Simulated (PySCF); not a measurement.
Give a PBE0-D3(BJ)/def2-SVP geometry of `O=C(O)[SiH2][SiH2]P`.

```
atom  x, y, z in Å
O1     1.133    0.953    1.287
C2     1.685    0.265    0.463
O3     3.009    0.297    0.271
Si4    0.743   -0.973   -0.688
Si5   -1.513   -0.691   -0.135
P6    -2.036    1.474   -0.554
H7     3.370    0.948    0.899
H8     1.261   -2.349   -0.418
H9     1.039   -0.614   -2.108
H10   -2.349   -1.559   -1.022
H11   -1.730   -1.112    1.284
H12   -1.316    1.935    0.588
H13   -3.291    1.410    0.127
```

Orientation and origin are arbitrary. Atoms count from 1 in this order. The C–O distances run from 1.206 Å (O1=C2, drawn double) to 1.338 Å (C2–O3, drawn single), a spread of 0.132 Å. Si5 (SiH2 silicon) is distorted tetrahedral (angles from 107.1° to 114.3°). Of the pairs four or more bonds apart, O1···H12 is among the closest relative to their van der Waals radii: 2.73 Å, 100 % of the sum of Bondi's values. Si4 (SiH2 silicon) is distorted tetrahedral (angles from 104.5° to 113.7°).

Bonds between heavy atoms (Å): O1=C2 1.206, C2–O3 1.338, C2–Si4 1.936, Si4–Si5 2.340, Si5–P6 2.266.

Method: PBE0-D3(BJ)/def2-SVP geometry optimisation, gas phase in PySCF.

Point group: C1 (no symmetry element, even within 0.4 Å). No PBE0-D3(BJ)/def2-SVP frequencies stand behind this structure, so it isn't proved a minimum. One conformer, not necessarily the lowest (O1–C2–O3–H 0°, O1–C2–Si4–Si5 2°, C2–Si4–Si5–P6 60°, Si4–Si5–P6–H -74° and -168°).

The run took 2.1 min on Arm Neoverse V2, one thread, no GPU, shared host, and the process peaked at 0.55 GiB of memory. This is the geometry optimisation.
